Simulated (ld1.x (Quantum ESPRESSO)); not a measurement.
## Plane-wave convergence, TM potential for hydrogen (H)

| Property | Result |
| --- | --- |
| Element | H |
| Generator | ld1.x (Quantum ESPRESSO) 7.5 |
| Type | norm-conserving Troullier–Martins (Kleinman–Bylander form) |
| Functional | BLYP |
| Relativity | scalar-relativistic |
| Frozen core | none |
| Valence charge | 1 |
| Reference configuration | 1s1 |
| Partial waves | 1s (bound): rc 1.30 bohr; 2p channel at 0.45 Ry: rc 1.06 bohr |
| Local potential | all-electron potential smoothed inside 0.85 bohr (lloc = -1) |
| Core correction | none |

The pseudo-atom Hamiltonian at the reference potential is diagonalised in spherical Bessel functions j_l(qr) that vanish at 20 bohr, with q² up to the cutoff. All-electron valence levels (Ry): 1s -0.4801.

Question: How do the lowest levels (Ry) of each channel move with the cutoff, and are there ghosts?

Answer:

| cutoff (Ry) | s #1 | p #1 | p #2 | d #1 | d #2 | f #1 | Σ f·Δε (mRy) |
| --- | --- | --- | --- | --- | --- | --- | --- |
| 8 | -0.4258 | 0.0223 | 0.0990 | 0.0737 | 0.1787 | 0.1182 | 54.3 |
| 10 | -0.4404 | 0.0222 | 0.0989 | 0.0737 | 0.1787 | 0.1182 | 39.7 |
| 15 | -0.4603 | 0.0222 | 0.0989 | 0.0737 | 0.1787 | 0.1182 | 19.7 |
| 18 | -0.4693 | 0.0222 | 0.0989 | 0.0737 | 0.1787 | 0.1182 | 10.7 |
| 25 | -0.4760 | 0.0222 | 0.0989 | 0.0737 | 0.1787 | 0.1182 | 4.1 |
| 30 | -0.4783 | 0.0222 | 0.0989 | 0.0737 | 0.1787 | 0.1182 | 1.7 |
| 40 | -0.4798 | 0.0222 | 0.0989 | 0.0737 | 0.1787 | 0.1182 | 0.2 |
| 45 | -0.4799 | 0.0222 | 0.0989 | 0.0737 | 0.1787 | 0.1182 | 0.2 |
| 400 | -0.4801 | 0.0222 | 0.0989 | 0.0737 | 0.1787 | 0.1182 | 0.0 |

Result: no extra level below or beside the all-electron valence levels (s, p, d, f tested); 10 mRy is reached at 21 Ry and 1 mRy at 35 Ry.

Timing: the run behind this needed 0.21 s of wall time on one thread (processor not recorded).
